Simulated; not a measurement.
C2H9BOSi can be A, `B[SiH](C)CO`, or B, `B[SiH2]COC`.

Gas-phase electronic energies from the program, PBE0-D4/def2-TZVP geometries. CBS: MP2 limit from def2 TZ/QZ plus the TZ coupled-cluster correction, frozen cores. Functionals use def2-TZVPP. B3LYP here is the variant with VWN-RPA as its local correlation; programs differ in this. Each species was taken in one conformer, which may not be the lowest.

Question: Which is lower in electronic energy at CCSD(T)/CBS, and by how much? (Estimate.)

Answer: Computed: A, by 18.7 kcal/mol.

Question: Give E(B) − E(A) in kcal/mol with CCSD/def2-TZVPP, MP2/def2-TZVPP, CCSD(T)/def2-TZVPP, PBE0-D4, ωB97M-V, B3LYP-D4, B3LYP. (Estimate.)

Answer: Computed: CCSD/def2-TZVPP 17.4, MP2/def2-TZVPP 19.1, CCSD(T)/def2-TZVPP 17.7, PBE0-D4 18.5, ωB97M-V 18.3, B3LYP-D4 17.1, B3LYP 16.1. None reverses the order clearly.

Largest T1 diagnostic: 0.011.

The D4 term adds +1.0 kcal/mol with B3LYP and +0.6 kcal/mol with PBE0; it sums over pairs of atoms, weighted by their polarisabilities, and B3LYP, whose exchange is more repulsive, gets the larger term. In def2-TZVPP, CCSD(T) changes the Hartree–Fock value by +3.8 kcal/mol (the triples alone add +0.4 kcal/mol) and MP2 changes it by +5.2 kcal/mol.

Wall times of runs on species here (14 atoms): PBE0-D4/def2-TZVPP single point (2 runs), 2.5 to 3.6 s each; B97M-V/def2-TZVPP single point, 6.5 s; PBE0-D4/def2-TZVP relaxation (2 runs), 37 to 72 s each; CCSD(T)/def2-TZVPP single point (2 runs), 2.8 to 4.7 min each. They ran on 4 threads of AMD EPYC 9B14 or Arm Neoverse V1. The hosts were shared, so the times are rough. The program was a development build.
